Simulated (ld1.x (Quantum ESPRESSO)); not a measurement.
## Pseudopotential generation for polonium: TM, LDA (PZ), scalar-relativistic.

```json
{
 "Element": "polonium (Po)",
 "Generator": "ld1.x (Quantum ESPRESSO) 7.5",
 "Type": "norm-conserving Troullier–Martins (Kleinman–Bylander form)",
 "Functional": "LDA (PZ)",
 "Relativity": "scalar-relativistic",
 "Frozen core": "[Xe] 4f14 5d10",
 "Valence charge": "6",
 "Reference configuration": "6s2 6p4",
 "Partial waves": "6p (bound): rc 2.20 bohr; 6d channel at 0.4 Ry: rc 1.70 bohr; 6s (bound): rc 1.95 bohr",
 "Local potential": "the s channel",
 "Core correction": "none"
}
```

All-electron outer shells of the reference configuration (LDA (PZ), scalar-relativistic, ld1.x):

```
shell  level (eV)  outermost node (bohr)  outermost maximum (bohr)
   5p     -106.27                   0.47                      0.83
   5d      -33.33                   0.50                      0.99
   6s      -17.20                   0.96                      1.79
   6p       -5.82                   1.11                      2.30
```

Q: Estimate the cutoffs (Ry, on a coarse ladder) from which the occupation-weighted sum of valence levels, in a spherical-Bessel basis at the reference potential, stays within 10 and 1 mRy of its value at 400 Ry.

A: 30 Ry and 50 Ry.

Q: Does the potential have ghost states?

A: Ghost state, extra bound levels that the all-electron valence spectrum of the same l lacks: d at -34.6 eV. A true bound ghost makes a file unfit for plane-wave use.

Q: Which valence shell sets the plane-wave cutoff?

A: 6s: its level needs 35 Ry to come within 1 mRy, against 15 Ry for 6p.

Q: Tests: 6s2 6p3; 6s2 6p2; 6s2 6p1; 6s1 6p4; 6s0 6p6; 6s2 6p0; 6s2 6p3.5. Which has the largest error in its energy relative to the reference configuration, and how large is it?

A: 6s2 6p0, with +223 meV (all-electron minus pseudo) on +87.61 eV.

Timing: the calculation behind this took 2 s (wall time) on one thread (processor not recorded).
